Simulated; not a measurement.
Isolated molecules relaxed with PBE0-D4/def2-TZVP; ΔE leaves out vibrations. CCSD(T)/CBS is the MP2 limit (def2-TZVPP, def2-QZVPP) plus CCSD(T) − MP2 in def2-TZVPP, frozen cores. This one scheme is used for every species. DFT in def2-TZVPP. One conformer a species, not always the lowest.

`NC[SiH2][SiH3]` + `O[Si](O)(F)Cl` → `O[Si](F)(Cl)O[SiH3]` + `NC[SiH3]`  (cleavage of the Si–Si bond)

```tsv
level	ΔE (kJ/mol)
r2SCAN-D4	-93.7
PBE0	-82.8
```

**Question.** What does CCSD(T)/CBS give? (An estimate is asked.)

**Answer.** The calculation gave: -102.5 kJ/mol. The listed levels differ from it by 8.8, 19.7 kJ/mol.

Largest T1 diagnostic among the species: 0.011.

In def2-TZVPP, CCSD(T) changes the Hartree–Fock value by +28.5 kJ/mol (the triples alone add +4.0 kJ/mol) and MP2 changes it by +21.7 kJ/mol. From PBE to PBE0 (25 % exact exchange), in def2-TZVPP and without D4, ΔE moves by −8.9 kJ/mol.

CCSD(T)/CBS has its own doubt, a few kJ/mol and more with outer-core shells, so smaller differences from it don't rank the levels.

Wall times of runs on species here: PBE0-D4/def2-TZVP vibrational analysis (2 runs), 81 s to 2.8 min each. They ran on 2 to 4 threads of Arm Neoverse V2. Shared hosts; development build.
